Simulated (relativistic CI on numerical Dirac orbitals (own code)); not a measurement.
Radial Dirac CI calculation of Zr²³⁺.

Command:

```sh
python run_levels.py task.json out
```

Input:

```
atom Zr  Z=40  charge=23  electrons=17
nucleus A=90  rms_radius_fm=4.2694
hamiltonian dirac-coulomb  breit=on  qed=on  c_scale=1
orbitals kli  potential=per-configuration
slater_scale 1
correlation none
mixing on
grid step=0.0125 r_max=4.7
scf mixing=2.5 start=green max_iterations=57 tolerance=2e-08 node_fill=0.05
configurations
  [Ne] 3s2 3p5
end
```

Output:

```
SCF 1: [Ne] 3s2 3p5
 iter      energy (Ha)   residual   last orbital (Ha)
    1     -3237.659584   3.84e+00    -59.40356
    2     -3112.191632   8.91e+00    -23.11076
    3     -3266.349849   1.92e-01    -42.73527
    4     -3266.417183   1.06e-01    -42.56727
    5     -3266.441952   8.25e-03    -42.23986
    6     -3266.442216   4.74e-04    -42.19512
    7     -3266.442190   3.53e-04    -42.19900
    8     -3266.442200   1.65e-05    -42.19720
    9     -3266.442200   7.13e-07    -42.19711
   10     -3266.442200   7.69e-08    -42.19711
   11     -3266.442200   1.72e-11    -42.19711
orbital energies (Ha): 1s -692.2259  2s -127.8795  2p1/2 -120.5165  2p3/2 -117.3112  3s -45.5258  3p1/2 -42.8948  3p3/2 -42.1971
configuration averages (Ha): Dirac-Coulomb, Breit, QED
  3p5                          -3266.442200    1.956315    1.378582
levels: no., configuration, term, J, E (cm-1), weight
   1 3p5                    2P*  3/2              0.0  1.00
   2 3p5                    2P*  1/2         148818.7  1.00
lowest total energy -3263.333328 Ha
end: converged
```

Against the reference input this run has: SCF mixing 2.5. The reference run ends at -3263.333328 Ha with Breit and QED terms. The iteration limit was 57 against 150. The change (SCF mixing 2.5) leaves the energy and the levels as they were.
